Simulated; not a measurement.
Reactions of BCl$_{3}$H$_{2}$Si, SMILES `B[Si](Cl)(Cl)Cl`.

Calculated with an electronic-structure code (gas phase, PBE0-D4/def2-TZVP geometries, no zero-point term in ΔE). CBS: MP2 limit from def2 TZ/QZ plus the TZ coupled-cluster correction, frozen cores. This one scheme is used for every species. Elements past krypton have def2 core potentials. For Ga, Te outer-core shells are correlated without core-valence functions, which leaves a few kJ/mol of doubt a bond. Scalar relativity is left out up to krypton. One conformer a species, not always the lowest. Close contacts that the SMILES don't draw, and that count in the energies: F···B 1.84 Å in `B[SiH2][SiH2]CF`.

**Question.** Order these by ΔE at CCSD(T)/CBS, lowest first. (An estimate is asked.)
A. `B[Si](Cl)(Cl)Cl` + H–F → `BF` + `Cl[SiH](Cl)Cl`
B. `B[Si](Cl)(Cl)Cl` + `C#C[SiH2]C#N` → `C#C[Si](Cl)(Cl)Cl` + `B[SiH2]C#N`
C. `B[Si](Cl)(Cl)Cl` + `CNC(O)F` → `BNC(O)F` + `C[Si](Cl)(Cl)Cl`
D. `B[Si](Cl)(Cl)Cl` + `O[SiH3]` → `[SiH3]O[Si](Cl)(Cl)Cl` + BH₃
E. `B[Si](Cl)(Cl)Cl` + `FC[SiH2][SiH3]` → `B[SiH2][SiH2]CF` + `Cl[SiH](Cl)Cl`
F. `B[Si](Cl)(Cl)Cl` + H₂Te → `Cl[Si](Cl)(Cl)[TeH]` + BH₃
G. `B[Si](Cl)(Cl)Cl` + `C[SiH](Cl)S[SiH2]Cl` → `Cl[SiH2]S[Si](Cl)(Cl)Cl` + `B[SiH](C)Cl`
H. `B[Si](Cl)(Cl)Cl` + `[CH3][Ga]([CH3])[F]` → `B[CH2][Ga]([CH3])[F]` + `Cl[SiH](Cl)Cl`

**Answer.** C (-249.6 kJ/mol), A (-157.0 kJ/mol), D (-139.0 kJ/mol), F (-68.7 kJ/mol), H (-53.4 kJ/mol), E (-14.1 kJ/mol), B (+1.4 kJ/mol), G (+20.2 kJ/mol).

Largest T1 diagnostic: 0.014, for `B[SiH2][SiH2]CF`.

Wall times of runs on species here (2 to 13 atoms): PBE0-D4/def2-TZVP relaxation (22 runs), 0.76 to 86 s each on 2 to 4 threads, plus one NVIDIA H100 GPU for 3 of the runs; PBE0-D4/def2-TZVP vibrational analysis (14 runs), 1.2 s to 2.7 min each on 2 to 4 threads. They ran on various AMD EPYC, Arm Neoverse and Intel Xeon processors (where recorded). Some hosts and some GPUs were shared, so the times are rough. The program was a development build.
